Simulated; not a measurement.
Ta V, configuration [Xe] 4f14 5f1 (not the ground configuration). Calculated with a radial shooting solver on a logarithmic mesh with Libxc functionals: scalar-relativistic Kohn-Sham, PBE, spin-polarised, spherical densities, finite nucleus; open shells are filled with parallel spins first (spin-orbit coupling, left out, can overturn this in heavy ions); Fermi nuclear charge, rms radius 5.3507 fm.

X-ray form factor f0, the Fourier transform of the density (f0(0) = 69):

| sin(theta)/lambda (1/angstrom) | f0 (electrons) |
|---|---|
| 0.05 | 68.313 |
| 0.1 | 66.508 |
| 0.15 | 64.044 |
| 0.2 | 61.202 |
| 0.25 | 58.116 |
| 0.3 | 54.905 |
| 0.4 | 48.606 |
| 0.5 | 42.985 |
| 0.6 | 38.190 |
| 0.8 | 30.606 |
| 1 | 25.005 |
| 1.25 | 20.203 |
| 1.5 | 17.197 |
| 2 | 13.614 |

Run time: the calculation behind this took 0.27 s (wall time) on one thread (processor not recorded).
